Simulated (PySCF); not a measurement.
Compound: C5H9O2S (doublet state).
Cartesian coordinates in Å at the GFN2-xTB level; atoms count from 1:
```
atom  x, y, z in Å
O1     0.081   -0.954    2.043
S2    -0.242   -1.339    0.696
O3    -0.642   -2.702    0.471
C4    -1.535   -0.227    0.061
C5    -0.989    1.201    0.159
C6     0.258    1.352   -0.623
C7     1.441    0.554   -0.233
C8     1.171   -0.946   -0.381
H9    -1.735   -0.535   -0.961
H10   -2.418   -0.374    0.677
H11   -1.749    1.912   -0.172
H12   -0.784    1.375    1.222
H13    0.262    1.922   -1.534
H14    1.666    0.717    0.828
H15    2.315    0.834   -0.825
H16    2.010   -1.551   -0.049
H17    0.881   -1.228   -1.389
```

The hyperfine couplings belong to this conformer and change with its torsions.

Identity: `O=S1(=O)CC[CH]CC1` [radical].

Level of theory: PySCF, UKS B3LYP, pcH-1 on C H O S, non-relativistic, mean-field spin-orbit, GIAO. Isolated species at its GFN2-xTB geometry (one conformer only). A GFN2-xTB geometry isn't a minimum of the functional, and hyperfine couplings can be far from their values at a DFT geometry. The SCF solution wasn't tested for stability.

The largest Mulliken spin populations are on C6 (+1.03), C7 (-0.08) and C5 (-0.08). C6 is the only atom above +0.15. The angles at C6 add up to 359.5°, so it is planar; its axial dipolar tensor and the negative coupling of its proton fit spin in a p orbital normal to that plane.

Problem. Find Q in a(H) = Q·ρ(C) for the protons on the planar carbons that carry spin.

Solution. 
| H | C | ρ(C) | a(H) (G) | a/ρ (G) |
| --- | --- | --- | --- | --- |
| H13 | C6 | +1.033 | -23.25 | -22.5 |

One proton gives one ratio, Q = -22.5 G, and no test of linearity. In McConnell's picture π spin on carbon polarises the C–H bond and leaves opposite spin at the proton, which makes Q negative, as found here.

Problem. List the C–H protons on four-coordinate carbons next to a three-coordinate spin centre, with their couplings and θ (C–H bond against the normal to the plane of the centre's neighbours, projected along the bond that joins the two).

Solution. 
| β H | on | centre | θ (°) | cos²θ | a (G) |
| --- | --- | --- | --- | --- | --- |
| H11 | C5 | C6 | 81 | 0.03 | +2.24 |
| H12 | C5 | C6 | 39 | 0.60 | +27.85 |
| H14 | C7 | C6 | 40 | 0.59 | +27.62 |
| H15 | C7 | C6 | 81 | 0.03 | +2.31 |

Fitting the Heller–McConnell form a = ρ(B0 + B2 cos²θ), with Mulliken ρ = 1.03, gives B0 = 1.1 G and B2 = 43.4 G; with only two distinct angles the two parameters are fixed exactly. By this fit the coupling would be 45.9 G at θ = 0° and 1.1 G at 90°.

Couplings in gauss use g_iso = 2.0025.

Run time: the PySCF run behind this (17 atoms in its input) took 2.1 min of wall time on one thread of Arm Neoverse V2, with a peak memory of 1.1 GiB. The host was shared with other jobs, which can slow a run.
